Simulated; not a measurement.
Reaction (hydrogenolysis of a C–Si bond): `C#COC[SiH3]` + H₂ → `C#COC` + SiH₄

Calculated with an electronic-structure code (gas phase, PBE0-D4/def2-TZVP geometries, no zero-point term in ΔE). CCSD(T)/CBS adds triple-zeta CCSD(T) − MP2 to the extrapolated MP2 energy (def2 sets, frozen cores). This one scheme is used for every species. Functionals use def2-TZVPP. One conformer a species, not always the lowest.

CCSD(T)/CBS gives -9.9 kcal/mol.

**Question.** Another level gave -10.1 kcal/mol. Which?
A. BHLYP/def2-TZVPP
B. PBE-QIDH/def2-TZVPP
C. ωB97M-V/def2-TZVPP
D. revPBE-D4/def2-TZVPP

**Answer.** C. ωB97M-V -10.1, revPBE-D4 -7.9, BHLYP -14.1, PBE-QIDH -11.2 kcal/mol.

Largest T1 diagnostic among the species: 0.013.

From PBE to PBE0 (25 % exact exchange), in def2-TZVPP and without D4, ΔE moves by −1.1 kcal/mol. At CCSD(T), def2-SVP lies −3.6 kcal/mol from the extrapolated value and def2-TZVPP −0.9 kcal/mol. Leaving LDA and LC-ωPBE aside and taking each functional with its dispersion term where it has one, the values, not all of them listed here, spread over 4.0 kcal/mol, from BHLYP-D4 to revPBE-D4. LDA lies +1.6 kcal/mol from PBE without D4.

CCSD(T)/CBS has its own doubt, a few kJ/mol and more with outer-core shells, so smaller differences from it don't rank the levels.

Wall-clock times of runs on species here (2 to 11 atoms): revPBE-D4/def2-TZVPP single point (4 runs), 0.1 to 2.2 s each; CCSD(T)/def2-TZVPP single point (4 runs), 0.1 s to 2.1 min each. They ran on 2 to 4 threads of Arm Neoverse V2 (where recorded). Some hosts were shared, so the times are rough. The program was a development build.
